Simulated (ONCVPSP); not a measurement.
# calcium (Ca) ONCV: all-electron and pseudo phase curves

calcium, optimised norm-conserving Vanderbilt (ONCV), made with ONCVPSP 4.0.1 (PBE, scalar-relativistic). Core [Ne], reference 3s2 3p6 4s2. Waves: 3s+4s: rc 1.75 bohr, ncon 3, nbas 6, qcut 6.1 1/bohr, 2 projectors; 3p: rc 1.80 bohr, ncon 4, nbas 7, qcut 6.6 1/bohr, 2 projectors, debl 0.45 Ha; d scattering state at 0.18 Ha: rc 1.50 bohr, ncon 4, nbas 7, qcut 6.4 1/bohr, 2 projectors, debl 0.9 Ha. Local part: polynomial inside 1.30 bohr (lpopt 5, dvloc0 0 Ha). Core correction: Teter function, fcfact 4.75, rcfact 1.4.

In the p channel the program set the typed energies aside and used -1.029, 0.250 Ha. In the d channel the program set the typed energies aside and used 0.050, 0.950 Ha.

The phase is arctan(r·R′/R) of the radial function R(r), unwrapped; energies in Ha, scanned from -3 to 5 Ha. A pole is an energy at which the radial function vanishes at the test radius. The pseudo phase is shifted by a multiple of π to meet the all-electron one at the reference energy, and phase errors are pseudo minus all-electron; the curves can meet again beyond the range given. Levels narrower than the energy grid can be missing from the lists of poles.

| channel | radius (bohr) | reference energy (Ha) | poles, all-electron | poles, pseudo | unbroken range about the reference energy with phases within 0.05 rad | phase error 1 Ha above the reference energy (rad) |
| --- | --- | --- | --- | --- | --- | --- |
| s | 1.77 | -0.14 | -1.22 | -1.22 | the whole range | -0.001 |
| p | 1.83 | -1.03 | -0.47 | -0.47 | the whole range | -0.000 |
| d | 1.53 | 0.05 | 1.36 | 1.36 | the whole range | -0.000 |

Phases in the p channel:

```
E (Ha)  all-electron  pseudo
 -2.98         1.185   1.185
 -2.54         1.093   1.093
 -2.10         0.898   0.898
 -1.66         0.281   0.281
 -1.22        -0.967  -0.967
 -0.78        -1.432  -1.432
 -0.34        -1.613  -1.613
  0.10        -1.733  -1.733
  0.54        -1.852  -1.852
  0.98        -2.016  -2.016
  1.42        -2.326  -2.326
  1.86        -3.023  -3.025
  2.30        -3.842  -3.845
  2.74        -4.228  -4.231
  3.18        -4.404  -4.407
  3.62        -4.503  -4.505
  4.06        -4.567  -4.569
  4.50        -4.613  -4.615
  4.94        -4.649  -4.652
```

The ONCVPSP run behind this took 2.7 s of wall time on one thread (processor not recorded).
